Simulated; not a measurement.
Reaction (formal exchange of groups at the Si–C bond): `CC(C)(C)[SiH3]` + `S[CH2][GeH2][Cl]` → `[SiH3][GeH2][CH2]S` + `CC(C)(C)Cl`

Calculated with an electronic-structure code (gas phase, PBE0-D4/def2-TZVP geometries, no zero-point term in ΔE). CBS: MP2 limit from def2 TZ/QZ plus the TZ coupled-cluster correction, frozen cores. DFT in def2-TZVPP. B3LYP here is the variant with VWN-RPA as its local correlation; programs differ in this. For Ge outer-core shells are correlated without core-valence functions, which leaves a few kJ/mol of doubt a bond. Scalar relativity is left out up to krypton. Each species was taken in one conformer, which may not be the lowest.

`CC(C)(C)[SiH3]`:

Z-matrix (Å, degrees):
```
C
C 1 1.528
H 1 1.094 2 111.8
H 1 1.094 2 111.8 3 121.1
H 1 1.097 2 110.1 3 -119.5
C 2 1.528 1 109.8 3 179.8
C 2 1.528 1 109.8 3 59.1
Si 2 1.892 1 109.2 3 -60.5
H 6 1.094 2 111.8 1 59.1
H 6 1.094 2 111.8 1 -179.8
H 6 1.097 2 110.1 1 -60.4
H 7 1.094 2 111.8 1 -59.1
H 7 1.094 2 111.8 1 179.8
H 7 1.097 2 110.1 1 60.4
H 8 1.490 2 110.4 1 -60.0
H 8 1.490 2 110.4 1 60.0
H 8 1.490 2 110.4 1 180.0
```

`S[CH2][GeH2][Cl]`:

Cartesian coordinates in Å:
```
S 0.315 -1.759 -1.065
C 0.853 -0.493 0.104
Ge -0.327 1.063 0.121
Cl -2.287 0.326 0.665
H -0.953 -1.852 -0.629
H 0.963 -0.900 1.111
H 1.839 -0.166 -0.235
H 0.056 2.090 1.199
H -0.459 1.691 -1.271
```

`[SiH3][GeH2][CH2]S`:

```xyz
12

Si   -0.836   -1.339   -1.152
Ge    0.905    0.137   -0.475
C     0.580    0.664    1.395
S    -1.107    1.269    1.632
H    -1.130   -2.284   -0.042
H    -0.402   -2.122   -2.341
H    -2.069   -0.590   -1.500
H     0.893    1.426   -1.322
H     2.302   -0.505   -0.608
H     1.312    1.391    1.747
H     0.660   -0.223    2.026
H    -1.109    2.176    0.640
```

`CC(C)(C)Cl`:

Z-matrix (Å, degrees):
```
C
C 1 1.516
H 1 1.094 2 109.4
H 1 1.091 2 111.0 3 119.6
H 1 1.091 2 111.0 3 -119.6
C 2 1.516 1 111.5 3 -62.7
C 2 1.516 1 111.5 3 62.7
Cl 2 1.821 1 107.3 3 180.0
H 6 1.091 2 111.0 1 -177.6
H 6 1.091 2 111.0 1 -56.9
H 6 1.094 2 109.4 1 62.7
H 7 1.094 2 109.4 1 -62.7
H 7 1.091 2 111.0 1 177.6
H 7 1.091 2 111.0 1 56.9
```

```
             level  ΔE (kJ/mol)
             B3LYP         81.1
RPA@PBE/def2-TZVPP         80.0
```

(1) What does CCSD(T)/CBS give? (An estimate is asked.)

Largest T1 diagnostic among the species: 0.011.

Answers

(1) The calculation gave: +82.2 kJ/mol. The listed levels differ from it by -1.1, -2.2 kJ/mol.

From BLYP to BHLYP (50 % exact exchange), in def2-TZVPP and without D4, ΔE moves by +11.7 kJ/mol. Leaving LDA and LC-ωPBE aside and taking each functional with its dispersion term where it has one, the values, not all of them listed here, spread over 14.8 kJ/mol, from PBE-D4 to BHLYP-D4. In def2-TZVPP, CCSD(T) changes the Hartree–Fock value by −11.1 kJ/mol (the triples alone add −2.0 kJ/mol) and MP2 changes it by −4.4 kJ/mol.

CCSD(T)/CBS has its own doubt, a few kJ/mol and more with outer-core shells, so smaller differences from it don't rank the levels.

Wall-clock times of runs on species here (9 to 17 atoms): PBE-D4/def2-TZVPP single point (4 runs), 2 to 2.7 s each; LC-wPBE/def2-TZVPP single point (4 runs), 2.3 to 4.4 s each; BHLYP-D4/def2-TZVPP single point (4 runs), 2.7 to 6 s each; PBE0-D4/def2-TZVP relaxation (4 runs), 15 to 30 s each; PBE0-D4/def2-TZVP vibrational analysis (3 runs), 79 s to 4.1 min each; CCSD(T)/def2-TZVPP single point (4 runs), 77 s to 4.3 min each. They ran on 4 threads of various Arm Neoverse and Intel Xeon processors (where recorded). Some hosts were shared, and the program was a development build.
